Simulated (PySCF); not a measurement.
Polarisability and C₆ of Lr(83+) (lawrencium, charge +83)

[Ar] 3d2, high-spin 3F determinant. Computed with PySCF 2.14 in an even-tempered Gaussian basis (16 s from 32 bohr⁻², ratio 2.5; 13 p from 41 bohr⁻², ratio 2.5; 7 d from 41 bohr⁻², ratio 2.5; 4 f from 140 bohr⁻², ratio 2.7; 3 g from 210 bohr⁻², ratio 2.7), with scalar relativity by spin-free X2C-1e. Coupled (time-dependent) response in atomic units; α is the mean over directions.

```tsv
method	mean α (bohr³)	C₆ (like pair)	S(−4)
UHF	0.0006169	1.838e-05	2.432e-07
PBE0	0.0006160	1.833e-05	2.432e-07
```

S(−4) is the Cauchy moment in α(ω) = α(0) + S(−4) ω² + …

Spin-orbit coupling is absent.

α(iu) at PBE0:

```
u (hartree)  α(iu) (bohr³)
          0      0.0006160
       6.00      0.0006073
       12.0      0.0005832
       24.0      0.0005062
       36.0      0.0004216
       48.0      0.0003494
       60.0      0.0002936
       90.0      0.0002070
        120      0.0001607
        180      0.0001121
        300      6.693e-05
```

A single London oscillator, α(iu) = α/(1 + u²/ω²), gives C₆ = (3/4) ω α². Matching the computed C₆ needs ω = 4 × 1.833e-05 / (3 × 0.0006160²) = 64.4 hartree.

For an ion, C₆ is the dispersion term alone; charge-induced terms of lower order in 1/R come first.

Spin-orbit coupling is strong in this species (close to jj coupling), so the high-spin LS determinant is a model state, not a physical level.
